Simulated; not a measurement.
The californium ion Cf2+, 96 electrons, occupied as [Rn] 5f10 (the NIST ground configuration).

Calculated with a radial shooting solver on a logarithmic mesh with Libxc functionals: scalar-relativistic Kohn-Sham, PBE, spin-unpolarised, spherical densities, point nucleus.

Energy parts (hartree):
part                       energy
total                 -32945.0514
kinetic                40018.3550
electron-nucleus      -84528.7721
Hartree                12095.3426
exchange-correlation    -529.9770

Orbitals (lengths in bohr, moments of r in powers of bohr; <r^-3> diverges for s and p1/2):
| orbital | occ. | eigenvalue (hartree) | <r^-3> |
|---|---|---|---|
| 1s | 2 | -4992.417 | - |
| 2s | 2 | -957.1492 | - |
| 2p | 6 | -774.6834 | 62540 |
| 3s | 2 | -246.8261 | - |
| 3p | 6 | -196.9780 | 15560 |
| 3d | 10 | -158.2490 | 1622 |
| 4s | 2 | -65.51866 | - |
| 4p | 6 | -49.30061 | 4230 |
| 4d | 10 | -34.55436 | 407.1 |
| 4f | 14 | -19.45175 | 93.35 |
| 5s | 2 | -15.31317 | - |
| 5p | 6 | -10.15827 | 1072 |
| 5d | 10 | -5.17010 | 86.02 |
| 5f | 10 | -0.67373 | 9.671 |
| 6s | 2 | -2.59754 | - |
| 6p | 6 | -1.41303 | 159.2 |

The highest occupied level is 5f at -18.333 eV. Summed over all electrons, <r^2> = 54.04 bohr^2, which gives a Langevin (diamagnetic) susceptibility term of -42.8 x 10^-6 cm^3/mol. The density falls to 0.001 e/bohr^3 at r = 3.57 bohr. For comparison, the ionisation energy in NIST's Atomic Spectra Database is 22.4 eV (semi-empirical). In exact Kohn-Sham theory the highest level is minus the ionisation energy, but local and semilocal functionals leave it too shallow, through self-interaction and a potential that decays too fast; potentials with the right tail come closer.

Beside tabulated values, note that spin-unpolarised runs miss the spin-polarisation part of the exchange energy of open shells, and scalar-relativistic runs lack spin-orbit coupling.

Cost: the calculation behind this took 0.27 s (wall time) on one thread (processor not recorded).
